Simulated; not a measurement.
Program: an electronic-structure code.

Input file:

```yaml
crystal:
  periodic: [false, false, false]
  atoms:
    - { symbol: C, position_ang: [-1.404443, -2.138382, -1.877533] }
    - { symbol: S, position_ang: [-1.018623, -2.886418, -0.257922] }
    - { symbol: Si, position_ang: [-0.690763, -1.123408, 0.919366] }
    - { symbol: Si, position_ang: [1.05316, 0.214542, 0.116312] }
    - { symbol: B, position_ang: [1.31624, 1.840461, 1.284384] }
    - { symbol: "N", position_ang: [1.01601, 3.106017, 0.810203] }
    - { symbol: H, position_ang: [-2.267548, -1.48458, -1.81221] }
    - { symbol: H, position_ang: [-1.635415, -2.9527, -2.55429] }
    - { symbol: H, position_ang: [-0.558171, -1.586677, -2.270788] }
    - { symbol: H, position_ang: [-0.392642, -1.627869, 2.275538] }
    - { symbol: H, position_ang: [-1.941663, -0.329552, 0.988652] }
    - { symbol: H, position_ang: [2.267778, -0.631831, 0.051483] }
    - { symbol: H, position_ang: [0.719538, 0.603576, -1.280773] }
    - { symbol: H, position_ang: [1.709043, 1.748986, 2.405272] }
    - { symbol: H, position_ang: [0.684483, 3.289747, -0.117934] }
    - { symbol: H, position_ang: [1.120114, 3.935589, 1.364641] }
basis:
  gaussian: { orbitals: "6-31G*" }
hamiltonian:
  xc: { name: BHLYP }
  dispersion: d4
neb:
  order_check: false
  images: 0
  f_tol: 0.05
  max_iterations: 8
  climbing: false
  final_atoms:
    - { symbol: C, position_ang: [-1.44279695, -2.36040435, -1.80665135] }
    - { symbol: S, position_ang: [-0.71643402, -2.92478252, -0.23031555] }
    - { symbol: Si, position_ang: [-0.62469623, -1.06484831, 0.83436664] }
    - { symbol: Si, position_ang: [0.75579961, 0.51870421, -0.19658345] }
    - { symbol: B, position_ang: [0.66001411, 2.30030499, 0.7467412] }
    - { symbol: "N", position_ang: [1.73892234, 2.76812722, 1.47688779] }
    - { symbol: H, position_ang: [-2.41094819, -1.89817281, -1.64782282] }
    - { symbol: H, position_ang: [-1.57389105, -3.23933201, -2.4268415] }
    - { symbol: H, position_ang: [-0.78685851, -1.66559894, -2.31855312] }
    - { symbol: H, position_ang: [-0.10746288, -1.42230867, 2.17187274] }
    - { symbol: H, position_ang: [-1.99370761, -0.52118052, 1.0001198] }
    - { symbol: H, position_ang: [2.13425628, -0.0349809, -0.19842874] }
    - { symbol: H, position_ang: [0.33151646, 0.63047704, -1.61378841] }
    - { symbol: H, position_ang: [-0.3238656, 2.97116973, 0.72215822] }
    - { symbol: H, position_ang: [2.61173114, 2.28168979, 1.5562473] }
    - { symbol: H, position_ang: [1.72551912, 3.63863705, 1.97499229] }
  initial_path:
    images:
      - { positions_ang: [[-1.404443, -2.138382, -1.877533], [-1.018623, -2.886418, -0.257922], [-0.690763, -1.123408, 0.919366], [1.05316, 0.214542, 0.116312], [1.31624, 1.840461, 1.284384], [1.01601, 3.106017, 0.810203], [-2.267548, -1.48458, -1.81221], [-1.635415, -2.9527, -2.55429], [-0.558171, -1.586677, -2.270788], [-0.392642, -1.627869, 2.275538], [-1.941663, -0.329552, 0.988652], [2.267778, -0.631831, 0.051483], [0.719538, 0.603576, -1.280773], [1.709043, 1.748986, 2.405272], [0.684483, 3.289747, -0.117934], [1.120114, 3.935589, 1.364641]] }
      - { positions_ang: [[-1.41038273, -2.10193316, -1.84549219], [-0.93919696, -2.88322184, -0.2898581], [-0.66787994, -1.12635654, 0.90768835], [1.07886828, 0.21351498, 0.12664781], [1.2917533, 1.80568473, 1.29472323], [1.02170732, 3.1235996, 0.81831625], [-2.30796125, -1.48698452, -1.70947006], [-1.64198798, -2.87159261, -2.56457184], [-0.62002542, -1.47361802, -2.22236947], [-0.35662078, -1.60749259, 2.27869144], [-1.91606375, -0.34699817, 0.96518488], [2.29279297, -0.61020241, 0.08715842], [0.71907098, 0.62233569, -1.26022474], [1.62834137, 1.69259093, 2.4243212], [0.98026438, 3.29219468, -0.06263368], [0.82441821, 3.73598028, 1.09628949]] }
      - { positions_ang: [[-1.41632247, -2.06548433, -1.81345138], [-0.85977092, -2.88002569, -0.3217942], [-0.64499688, -1.12930508, 0.89601071], [1.10457657, 0.21248796, 0.13698363], [1.26726659, 1.77090846, 1.30506245], [1.02740464, 3.14118219, 0.8264295], [-2.3483745, -1.48938904, -1.60673012], [-1.64856095, -2.79048523, -2.57485369], [-0.68187984, -1.36055904, -2.17395094], [-0.32059955, -1.58711619, 2.28184489], [-1.8904645, -0.36444434, 0.94171775], [2.31780794, -0.58857382, 0.12283385], [0.71860395, 0.64109538, -1.23967649], [1.54763974, 1.63619586, 2.4433704], [1.27604576, 3.29464237, -0.00733335], [0.52872241, 3.53637155, 0.82793799]] }
      - { positions_ang: [[-1.4222622, -2.02903549, -1.78141057], [-0.78034488, -2.87682953, -0.35373029], [-0.62211382, -1.13225363, 0.88433306], [1.13028485, 0.21146094, 0.14731944], [1.24277989, 1.73613219, 1.31540168], [1.03310196, 3.15876479, 0.83454275], [-2.38878775, -1.49179357, -1.50399018], [-1.65513393, -2.70937784, -2.58513553], [-0.74373426, -1.24750006, -2.12553242], [-0.28457833, -1.56673978, 2.28499833], [-1.86486525, -0.38189051, 0.91825063], [2.34282291, -0.56694523, 0.15850927], [0.71813693, 0.65985506, -1.21912823], [1.46693811, 1.57980079, 2.4624196], [1.57182714, 3.29709005, 0.04796697], [0.23302662, 3.33676283, 0.55958648]] }
      - { positions_ang: [[-1.42774134, -2.06075297, -1.77128462], [-0.73717502, -2.88231018, -0.34978651], [-0.61267571, -1.12388796, 0.87219029], [1.08780479, 0.25491269, 0.10262009], [1.14903333, 1.80182419, 1.23859556], [1.13637515, 3.11049482, 0.92978343], [-2.40927349, -1.55087825, -1.48050629], [-1.64634479, -2.75032527, -2.5669286], [-0.7764039, -1.25877462, -2.132356], [-0.24383845, -1.53737402, 2.27018901], [-1.87230019, -0.40926601, 0.91988888], [2.32374838, -0.48168094, 0.12280759], [0.66270528, 0.66369807, -1.26670186], [1.1765226, 1.75439846, 2.22197477], [1.8471483, 3.15308188, 0.28713573], [0.31951307, 3.29434112, 0.64677953]] }
      - { positions_ang: [[-1.43275987, -2.16063676, -1.78307353], [-0.73026136, -2.89646762, -0.30996286], [-0.61668255, -1.10420808, 0.85958241], [0.9771364, 0.3428432, 0.00288557], [0.98602692, 1.96798446, 1.07464411], [1.33722422, 2.99637228, 1.11215155], [-2.40983173, -1.66664311, -1.53627847], [-1.62219354, -2.91332752, -2.5202329], [-0.77988877, -1.39438273, -2.19442171], [-0.19837993, -1.49901891, 2.23741692], [-1.91276933, -0.44657085, 0.94663252], [2.26058434, -0.33278093, 0.01572881], [0.552309, 0.65262439, -1.38239738], [0.6763932, 2.15998889, 1.72203592], [2.10200925, 2.86261785, 0.71017292], [0.78818175, 3.40910643, 1.08951711]] }
      - { positions_ang: [[-1.43777841, -2.26052056, -1.79486244], [-0.72334769, -2.91062507, -0.2701392], [-0.62068939, -1.0845282, 0.84697452], [0.866468, 0.4307737, -0.09684894], [0.82302052, 2.13414472, 0.91069265], [1.53807328, 2.88224975, 1.29451967], [-2.41038996, -1.78240796, -1.59205064], [-1.5980423, -3.07632977, -2.4735372], [-0.78337364, -1.52999083, -2.25648742], [-0.1529214, -1.46066379, 2.20464483], [-1.95323847, -0.48387568, 0.97337616], [2.19742031, -0.18388092, -0.09134996], [0.44191273, 0.64155072, -1.4980929], [0.1762638, 2.56557931, 1.22209707], [2.3568702, 2.57215382, 1.13321011], [1.25685043, 3.52387174, 1.5322547]] }
      - { positions_ang: [[-1.44279695, -2.36040435, -1.80665135], [-0.71643402, -2.92478252, -0.23031555], [-0.62469623, -1.06484831, 0.83436664], [0.75579961, 0.51870421, -0.19658345], [0.66001411, 2.30030499, 0.7467412], [1.73892234, 2.76812722, 1.47688779], [-2.41094819, -1.89817281, -1.64782282], [-1.57389105, -3.23933201, -2.4268415], [-0.78685851, -1.66559894, -2.31855312], [-0.10746288, -1.42230867, 2.17187274], [-1.99370761, -0.52118052, 1.0001198], [2.13425628, -0.0349809, -0.19842874], [0.33151646, 0.63047704, -1.61378841], [-0.3238656, 2.97116973, 0.72215822], [2.61173114, 2.28168979, 1.5562473], [1.72551912, 3.63863705, 1.97499229]] }
```

Run as:

```bash
$ dft run input.yaml --threads 2 --pin off --max-ram 3072MiB --backend cpu --events-out ev --progress --plain --runs-dir out
```

Q: What does the program answer?

A: The input was rejected before any iteration.

```
Error: 2 input errors — fix all and re-run
  1. invalid value for `neb.images`: must be ≥ 1; got 0
  2. invalid value for `neb.initial_path`: its number of entries is 8 where neb.images is 0 — a listed band holds both endpoints and every movable image in path order, neb.images + 2 = 2 entries, and is never re-spaced: set neb.images to 6, or list 2 entries
```

Run time: the BHLYP-D4/6-31G* path search behind this (16 atoms in its input) lasted 0.03 s of wall time on 2 threads of Arm Neoverse V1. The host was shared, so the time is rough. The program was a development build.
